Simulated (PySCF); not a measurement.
Two species compared at the same levels of theory.

First species: C7H12FNSi.
Geometry (GFN2-xTB, Å), atoms numbered from 1 in this order:
```xyz
22
C7H12FNSi angstrom
C      1.9828   -0.4335   -0.5930
C      1.1285   -0.1009    0.6245
F      1.9572   -0.2740    1.7439
C      0.6883    1.3657    0.6638
C     -0.2248    1.7772   -0.4893
Si    -1.7710    0.6753   -0.5778
C     -1.0439   -1.0861   -0.3202
C     -2.1039   -2.0043   -0.0350
N     -2.9686   -2.7169    0.1988
C     -0.0281   -1.0851    0.8264
H      2.3096   -1.4701   -0.5416
H      2.8650    0.2029   -0.6012
H      1.4299   -0.2796   -1.5139
H      1.5907    1.9835    0.6678
H      0.1771    1.5334    1.6150
H     -0.5121    2.8186   -0.3467
H      0.3312    1.7436   -1.4270
H     -2.4264    0.7428   -1.8848
H     -2.6958    0.9766    0.5166
H     -0.5622   -1.4332   -1.2397
H     -0.5328   -0.8311    1.7624
H      0.3989   -2.0854    0.9502
```

Second species: C₆H₁₂O.
Atom-mapped SMILES: `[CH2:1]=[CH:2][O:3][CH2:4][CH2:5][CH2:6][CH3:7]` (hydrogens: H8, H9 on C1; H10 on C2; H11, H12 on C4; H13, H14 on C5; H15, H16 on C6; H17, H18, H19 on C7)

Levels: PBE0/pcSseg-1 for HOMO energy, LUMO energy and HOMO–LUMO gap. Geometries: GFN2-xTB. Each structure is a single optimised conformer of the isolated species, non-relativistic unless stated; the electronic structure was computed with PySCF and density fitting.

Dipoles, sizes and rotational constants follow the conformer. The torsions of the flexible species, by atom-mapped SMILES:
- `[CH2:1]=[CH:2][O:3][CH2:4][CH2:5][CH2:6][CH3:7]`: C1–C2–O3–C4 0°, C2–O3–C4–C5 180°, O3–C4–C5–C6 180°, C4–C5–C6–C7 180°

The conformers of `C[C@@]1(F)CC[SiH2][C@H](C#N)C1` aren't listed.

Values for the first species:

```
HOMO energy   : -8.43 eV
LUMO energy   : 0.35 eV
HOMO–LUMO gap : 8.78 eV
```

Task: Estimate the same properties for the second species, and the change in each.

Result: 
| property | first | second | second less first |
| --- | --- | --- | --- |
| HOMO energy | -8.43 eV | -6.68 eV | +1.75 eV |
| LUMO energy | 0.35 eV | 1.09 eV | +0.74 eV |
| HOMO–LUMO gap | 8.78 eV | 7.77 eV | -1.01 eV |

Time and hardware: of two timed runs behind this (PBE0/pcSseg-1 NMR shielding; inputs of 19 to 22 atoms), the shorter took 40 s of wall time and the longer 60 s, on one thread (processor not recorded).
